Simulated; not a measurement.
Results of a calculation; reference values are marked as such.
Ionisation ladder of beryllium, from Be I to Be IV. Each ion is in the ground configuration listed by NIST, and IE = E(next ion) - E(this ion), with E = 0 for the bare nucleus. Code: a radial shooting solver on a logarithmic mesh with Libxc functionals. Model: scalar-relativistic Kohn-Sham, PBEsol, spin-polarised, spherical densities, finite nucleus; open shells are filled with parallel spins first; Fermi nuclear charge, rms radius 2.519 fm.

| species | configuration | E (hartree) | IE, Delta-SCF (eV) | -e(HOMO) (eV) | HOMO | IE, NIST (eV) | kind | error (eV) |
|---|---|---|---|---|---|---|---|---|
| Be I | [He] 2s2 | -14.53518 | 8.894 | 5.543 | 2s | 9.323 | exp. | -0.428 |
| Be II | [He] 2s1 | -14.20832 | 18.289 | 14.343 | 2s up | 18.211 | exp. | +0.078 |
| Be III | [He] | -13.53621 | 152.50 | 131.39 | 1s | 153.90 | theory | -1.4 |
| Be IV | 1s1 | -7.93195 | 215.84 | 191.37 | 1s up | 217.72 | theory | -1.9 |

Reference values: NIST Atomic Spectra Database (exp. = measured, semi-emp. = semi-empirical, theory = theoretical value adopted there). The ionisation energy per charge of the ion left behind rises most, in proportion, at Be III ([He]), from 9.144 to 50.833 eV.

Time and hardware: 4 timed runs behind this took 0.04 to 5 s of wall time each, on one thread (processor not recorded).
